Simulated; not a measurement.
Species: CH$_{3}$N, SMILES `C[N]` (charge 0, multiplicity 3).

**Question.** Give a relaxed geometry from the program with B3LYP-D3(BJ)/def2-TZVP.

**Answer.** This is not unique; one that fits is the end point of this relaxation (other conformers can exist; outside a Z-matrix the atoms follow the SMILES, hydrogens last).
Z-matrix (Å, degrees):
```
C
H 1 1.1006
H 1 1.1006 2 108.01
H 1 1.1006 2 108.01 3 -116.58
N 1 1.4074 2 110.90 3 121.71
```
